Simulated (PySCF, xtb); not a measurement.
C2H7AlO, SMILES [CH3][Al]([CH3])[OH] (connectivity only; charge and spin as stated), charge -1, multiplicity 2. Other conformers were not sampled.

Harmonic wavenumbers (cm⁻¹) from GFN2-xTB run with xtb at its own minimum, in rising order: 99, 104, 115, 137, 163, 370, 379, 402, 418, 435, 498, 506, 543, 707, 1321, 1331, 1536, 1539, 1539, 1544, 2819, 2831, 2836, 2843, 2868, 2878, 3579.

What does PySCF 2.14.0 with r2SCAN-D4/def2-SVPD give at its own minimum? (An estimate is asked for; the answer gives what the named calculation found.)

107, 123, 131, 175, 188, 212, 501, 517, 563, 590, 613, 649, 682, 707, 1134, 1137, 1400, 1405, 1407, 1417, 2942, 2951, 3037, 3044, 3066, 3075, 3899. Paired by order, the mean absolute difference is 128 cm⁻¹ and the zero-point energies are 49.1 and 51.0 kcal/mol.
